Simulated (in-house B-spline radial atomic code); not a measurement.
Atomic self-consistent-field run: U VI (U5+). Method: Dirac-Kohn-Sham PW91, spherical fractional occupations, Fermi nucleus of rms radius 5.8571 fm. Calculated with a B-spline radial code for spherical atoms.

Command:
```bash
python run_scf.py task.json out
```
Settings (nuclear radius in fm, mass in u):
```
Z                92
configuration    [Rn] 5f1
hamiltonian      dirac
method           pw91,pw91
spin_polarised   False
nucleus          fermi
rms_radius       5.8571
atomic_mass      238.05079
speed_of_light   137.035999084
```

Output (hartree, bohr):
```
 radial grid: 70 intervals, B-splines of order 8, outer radius 33.6842 bohr

 iter        energy (Eh)    residual
    1      -28054.651500    1.51e+00
    2      -28060.849785    2.93e-01
    3      -28062.728523    7.92e-02
    4      -28062.849710    2.39e-02
    5      -28062.859518    8.75e-03
    6      -28062.861540    1.37e-03
    7      -28062.861569    4.56e-04
    8      -28062.861574    1.49e-05
    9      -28062.861574    1.30e-06
   10      -28062.861574    4.42e-08

 total energy                    -28062.86157
 kinetic                           34315.3873
 electron-nucleus                 -72189.5115
 Hartree                           10290.0193
 exchange-correlation               -478.7567

 first-order corrections (not in the total)
   Gaunt                            42.0841
   retardation                      -4.4397
   frequency dependence             -0.9936
   self-energy                      33.9323
   Uehling                          -8.4570
   Wichmann-Kroll                    0.4502
   recoil                            0.0367

 orbital      occ     eigenvalue          <r>       <r^2>       <1/r>       r_max    small
 1s1/2      2.000     -4252.2461    0.0136613  0.00026214     122.421    0.008131  1.27e-01
 2s1/2      2.000      -795.9285     0.056554   0.0038606     30.9623     0.04858  3.00e-02
 2p1/2      2.000      -768.4289    0.0457635  0.00265656     30.9508     0.03464  3.02e-02
 2p3/2      4.000      -627.7740     0.055991  0.00382142     22.7885     0.04357  2.55e-02
 3s1/2      2.000      -202.4927     0.147228   0.0249667     11.2705      0.1371  1.03e-02
 3p1/2      2.000      -189.7950     0.138237   0.0224069     11.1872      0.1268  1.03e-02
 3p3/2      4.000      -157.3904     0.156639   0.0285303     9.03044      0.1446  8.89e-03
 3d3/2      4.000      -136.9542     0.135067   0.0214092      8.9338      0.1112  8.79e-03
 3d5/2      6.000      -130.3776     0.140502   0.0230387     8.49815      0.1159  8.44e-03
 4s1/2      2.000       -53.1384     0.320108    0.115823     4.83189      0.3051  3.74e-03
 4p1/2      2.000       -47.3805     0.318293    0.115444     4.72523      0.3009  3.64e-03
 4p3/2      4.000       -38.9299     0.354796    0.142999     3.98324      0.3353  3.11e-03
 4d3/2      4.000       -29.6720     0.351584    0.142472     3.80324      0.3231  2.90e-03
 4d5/2      6.000       -28.1171     0.362534    0.151248     3.65027       0.333  2.77e-03
 5s1/2      2.000       -13.4014     0.667045    0.497367     2.14583      0.6342  1.20e-03
 5p1/2      2.000       -11.1570     0.693362    0.539702      2.0363      0.6523  1.11e-03
 5p3/2      4.000        -9.1465     0.771149    0.667056      1.7638      0.7236  9.32e-04
 4f5/2      6.000       -15.9553     0.351896    0.145104     3.38346      0.2833  2.43e-03
 4f7/2      8.000       -15.5500     0.357312    0.149456       3.326      0.2877  2.38e-03
 5d3/2      4.000        -5.8305     0.860504    0.839634     1.54686      0.7814  7.45e-04
 5d5/2      6.000        -5.5282     0.887321    0.892623     1.49093      0.8046  7.06e-04
 6s1/2      2.000        -3.6220      1.42118     2.24566    0.940882       1.329  3.20e-04
 6p1/2      2.000        -2.9261      1.55255     2.68698    0.852362       1.435  2.69e-04
 6p3/2      4.000        -2.5330      1.72842     3.32588    0.750037         1.6  2.21e-04
 5f5/2      0.429        -2.0422      1.25283      1.8443     1.03611       1.014  3.64e-04
 5f7/2      0.571        -2.0026      1.27431     1.90775     1.01716       1.031  3.53e-04
```

Cost of the run: 2.1 s on 1 thread of Arm Neoverse V2, on a shared host.

For the Dirac Hamiltonian the kinetic term is c α·p + (β - 1)c².
